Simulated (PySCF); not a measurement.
## From computed data to an observable: refractive index and permittivity of the vapour

B(H)2(Cl)(HOMe) (CH6BClO), SMILES BCl.CO (of its parts, which are bonded in the computed structure), neutral, multiplicity 1.

Coordinates come from a PBE-D3(BJ)/def2-SVP optimisation.

ωB97X/def2-TZVP (PySCF) gives a mean static polarisability of 46.9 bohr³ and a dipole moment of 5.72 D. Take an ideal gas at 298.15 K and 1 bar, whether or not the substance is that volatile.

Problem. Work out n − 1 in the optical limit and the static ε − 1.

Solution. 
Polarisability volume α' = 46.9 × 0.148185 = 6.95 Å³. Number density N = p/kT = 2.43e-5 Å⁻³.
Dilute limit of Lorentz–Lorenz: n − 1 = 2π N α' = 0.0011.
Orientation term of Debye: μ²/(3kT) = 8.098 Å³ × μ²(D²) = 264.95 Å³.
ε − 1 = 4π N (α' + μ²/3kT) = 0.083. Orientation of the dipole supplies 97 % of the static response; it can't follow optical fields. Vibrational polarisation and dispersion are left out.
